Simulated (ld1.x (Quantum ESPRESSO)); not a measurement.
**barium: ultrasoft pseudisation with LDA (PZ), fully relativistic reference atom.**

Ba, ultrasoft, made with ld1.x (Quantum ESPRESSO) 7.5 (LDA (PZ), fully relativistic). Core [Kr] 4d10, reference 5s2 5p6 5d1 6s1 6p0. Waves: 5s (bound): rcut 2.10, rcutus 2.35 bohr; 6s (bound): rcut 2.10, rcutus 2.35 bohr; 5p (bound): rcut 3.20, rcutus 3.50 bohr; 6p (bound, empty): rcut 3.20, rcutus 3.50 bohr; 5d (bound): rcut 3.20, rcutus 4.20 bohr; 5d channel at 0.75 Ry: rcut 3.20, rcutus 4.20 bohr. Local part: all-electron potential smoothed inside 3.70 bohr (lloc = -1). Core correction: none. Augmentation charge: PSQ, inside the norm-conserving radii.

Open shells are filled in proportion to 2j + 1 (rel_dist='average').

Calculated quality:

| Quantity | Value |
| --- | --- |
| Cutoffs needed | 8 Ry and 12 Ry (the cutoffs (Ry, on a coarse ladder) from which the occupation-weighted sum of valence levels, in a spherical-Bessel basis at the reference potential, stays within 10 and 1 mRy of its value at 400 Ry) |
| Ghost test | no extra level below or beside the all-electron valence levels (s, p1/2, p3/2, d3/2, d5/2, f tested) (spherical-Bessel basis up to 400 Ry, 20 bohr box) |
| Configuration tests | test run stopped at test 4 of 7 (negative rho) |
| Lowest eigenvalue of the overlap operator | 0.10 (p1/2 channel) |
| Density cutoff estimated by the generator | 77 Ry |

Generation and tests took about 4.1 s on one core of a shared server CPU.
